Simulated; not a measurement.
Two structures of CH13ClGe4, singlet, reached by relaxing down either side of one saddle point (PBE0-D4/def2-TZVP). Energies are electronic, without zero-point energy. Basis: def2-TZVPP and def2-QZVPP; cores frozen in the correlated methods. Filled d shells of the heavier atoms are correlated. The def2 sets are not built for correlating such inner shells, so the correlated values are less sure here. Extrapolation: Hartree–Fock as exp(−7.88 √X), correlation as X^−2.97. First:

```json
{"atom": "Ge1", "x (Å)": "0.0092", "y (Å)": "-0.3843", "z (Å)": "-0.3120"}
{"atom": "Ge2", "x (Å)": "1.9252", "y (Å)": "-0.2393", "z (Å)": "1.1740"}
{"atom": "Ge3", "x (Å)": "-0.0651", "y (Å)": "1.6117", "z (Å)": "-1.7029"}
{"atom": "Ge4", "x (Å)": "-2.0087", "y (Å)": "-0.6495", "z (Å)": "1.0229"}
{"atom": "C5", "x (Å)": "0.2426", "y (Å)": "-1.9685", "z (Å)": "-1.4597"}
{"atom": "H6", "x (Å)": "0.3102", "y (Å)": "2.2108", "z (Å)": "2.0507"}
{"atom": "Cl7", "x (Å)": "-0.7771", "y (Å)": "2.8565", "z (Å)": "1.8187"}
{"atom": "H8", "x (Å)": "1.8110", "y (Å)": "0.9930", "z (Å)": "2.1053"}
{"atom": "H9", "x (Å)": "2.0374", "y (Å)": "-1.4735", "z (Å)": "2.0873"}
{"atom": "H10", "x (Å)": "3.2441", "y (Å)": "-0.0828", "z (Å)": "0.3956"}
{"atom": "H11", "x (Å)": "-1.4807", "y (Å)": "2.2079", "z (Å)": "-1.7480"}
{"atom": "H12", "x (Å)": "0.9107", "y (Å)": "2.6848", "z (Å)": "-1.1939"}
{"atom": "H13", "x (Å)": "0.3501", "y (Å)": "1.2279", "z (Å)": "-3.1373"}
{"atom": "H14", "x (Å)": "-2.5136", "y (Å)": "-2.0981", "z (Å)": "0.8688"}
{"atom": "H15", "x (Å)": "-1.7308", "y (Å)": "-0.3962", "z (Å)": "2.5133"}
{"atom": "H16", "x (Å)": "-3.1173", "y (Å)": "0.3058", "z (Å)": "0.5542"}
{"atom": "H17", "x (Å)": "0.3017", "y (Å)": "-2.8702", "z (Å)": "-0.8490"}
{"atom": "H18", "x (Å)": "-0.6052", "y (Å)": "-2.0604", "z (Å)": "-2.1398"}
{"atom": "H19", "x (Å)": "1.1560", "y (Å)": "-1.8754", "z (Å)": "-2.0484"}
```

Second:

| atom | x (Å) | y (Å) | z (Å) |
| --- | --- | --- | --- |
| Ge1 | -0.9434 | 0.2960 | -0.3440 |
| Ge2 | 3.3980 | -0.3754 | 1.9411 |
| Ge3 | -1.1389 | 1.8283 | -2.2187 |
| Ge4 | -3.0576 | -0.6334 | 0.4090 |
| C5 | 0.4190 | -1.0737 | -0.6333 |
| H6 | 3.1486 | 0.6905 | 0.8677 |
| Cl7 | -0.2376 | 1.5230 | 1.3231 |
| H8 | 4.2875 | 0.2063 | 3.0481 |
| H9 | 2.0632 | -0.8339 | 2.5397 |
| H10 | 4.1080 | -1.5796 | 1.3034 |
| H11 | -2.1406 | 2.9403 | -1.8787 |
| H12 | 0.2336 | 2.4472 | -2.5254 |
| H13 | -1.6352 | 1.0698 | -3.4628 |
| H14 | -3.6543 | -1.5306 | -0.6904 |
| H15 | -2.8303 | -1.4763 | 1.6734 |
| H16 | -4.0437 | 0.5015 | 0.7176 |
| H17 | 0.5424 | -1.6701 | 0.2710 |
| H18 | 0.1121 | -1.7263 | -1.4532 |
| H19 | 1.3691 | -0.6034 | -0.8877 |

(1) Which bonds change from the first to the second?

(2) Give the saddle point's structure and its height above each. (To be estimated.)

T1 diagnostic: at most 0.013.

## Answers

(1) CH₁₂Ge₄ ([CH3][Ge]([GeH3])([GeH3])[GeH3]) + HCl → CH₉ClGe₃ ([CH3][Ge]([Cl])([GeH3])[GeH3]) + GeH₄; bonds formed: Ge1–Cl7, Ge2–H6; bonds broken: Ge1–Ge2, H6–Cl7.

(2) The calculation gives: 1.677 eV above the first and 2.025 eV above the second (CCSD(T) at an estimated basis limit (MP2 extrapolated from triple and quadruple zeta, plus CCSD(T) − MP2 in triple zeta)).
```
19
angstrom
Ge -0.3431 -0.0611 -0.3133
Ge 1.9990 -0.1144 1.3737
Ge -0.2584 1.8208 -1.8353
Ge -2.2723 -0.5772 1.0560
C 0.5147 -1.6775 -1.0627
H 0.6089 0.7514 1.0100
Cl -0.6294 2.2625 1.4092
H 2.4708 0.8596 2.4534
H 1.6747 -1.4995 1.9413
H 2.9749 -0.1988 0.1958
H -1.5570 2.6160 -1.7170
H 0.9783 2.6604 -1.5072
H -0.1122 1.2603 -3.2712
H -2.8126 -1.9579 0.6112
H -1.8230 -0.6721 2.5159
H -3.3395 0.4935 0.8384
H 0.6493 -2.4670 -0.3234
H -0.1871 -2.0388 -1.8220
H 1.4639 -1.4599 -1.5527
```

Labels in which every atom is bracketed show which atoms are joined, not bond orders.

For scale, one of the runs: CCSD(T)/def2-TZVPP, 447 basis functions, launched by `dft run in.yaml --threads 5 --pin off --events-out ev --progress --plain --max-ram 66560MiB --backend cuda --devices 0, --max-vram 37GiB`. The run took 59 s on 5 CPU threads of an AMD EPYC 7R13 and a share of one NVIDIA H100 (shared host), with 1.1 GiB of host memory at its peak.
